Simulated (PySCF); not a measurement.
# Highest orbital energy against ionisation energy along the noble gases

Calculated with PySCF 2.14, no spin-orbit coupling. Each cell gives −ε(HOMO) / ΔSCF in eV; NIST values include spin-orbit coupling, (s) semi-empirical, (t) theoretical.

```
                              species              UHF              LDA              PBE             PBE0           r2SCAN  NIST (lowest levels)
 Ne²⁺ (aug-cc-pVTZ-DK, spin-free X2C)  64.093 / 61.822  52.105 / 63.599  52.526 / 63.861  55.724 / 63.716  53.365 / 63.602                63.423
 Ar²⁺ (aug-cc-pVTZ-DK, spin-free X2C)  40.417 / 39.386  34.080 / 40.830  34.148 / 40.718  36.004 / 40.719  34.585 / 40.690    40.735 ± 0.012 (s)
 Kr²⁺ (aug-cc-pVTZ-DK, spin-free X2C)  35.148 / 34.342  29.976 / 35.832  29.861 / 35.525  31.469 / 35.548  30.300 / 35.618         35.838 ± 0.02
Xe²⁺ (aug-cc-pVTZ-DK3, spin-free X2C)  30.028 / 29.356  25.892 / 30.829  25.709 / 30.480  27.064 / 30.502  26.028 / 30.487      31.05 ± 0.04 (s)
Rn²⁺ (aug-cc-pVTZ-DK3, spin-free X2C)  28.140 / 27.527  24.393 / 29.046  24.156 / 28.661  25.424 / 28.673  24.424 / 28.583          29.4 ± 1 (s)
```

Problem. How far is −ε(HOMO) from ΔSCF on average for each method, and why?

Solution. UHF 1.08 eV; LDA -6.74 eV; PBE -6.57 eV; PBE0 -4.69 eV; r2SCAN -6.06 eV. Hartree-Fock orbital energies lack relaxation and so exceed the ΔSCF value; semilocal functionals have convex E(N) from self-interaction, so their HOMO lies far too high; exact exchange moves hybrids part of the way back.

Cost: 3 of the runs behind this (PySCF) took 1.4 to 2.9 s of wall time each, on one thread of Arm Neoverse V1. The hosts were shared, so the times are rough. Work shared with other runs, such as the integrals, isn't counted.
